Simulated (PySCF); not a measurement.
# Radial density of Bh⁷⁴⁺ (bohrium, charge +74)

B3LYP, [Ar] 3d10 4s2 4p3, high-spin 4S determinant. Calculation: PySCF 2.14, in an uncontracted even-tempered set (17 s from 14 bohr⁻², ratio 2.5; 14 p from 19 bohr⁻², ratio 2.5; 7 d from 33 bohr⁻², ratio 2.5; 4 f from 85 bohr⁻², ratio 2.7; 4 g from 130 bohr⁻², ratio 2.7); the spin-free X2C one-electron Hamiltonian (Gaussian nucleus).

```tsv
r (bohr)	4πr²ρ (e/bohr)	4πr²(ρα − ρβ)
0.0144	139.2	2.8638
0.0242	194.2	4.0676
0.0407	199.9	0.7107
0.0684	158.6	3.7614
0.115	173.4	3.3398
0.194	53.22	10.4760
0.326	13.67	9.2163
0.548	0.08587	0.0466
```

Densities and radii are taken from the X2C orbitals without a picture-change correction, which distorts them close to the nucleus.

Spin-orbit coupling, which splits the p, d and f shells strongly at this Z, is absent. Spin-orbit coupling is strong in this species (close to jj coupling), so the high-spin LS determinant is a model state, not a physical level.
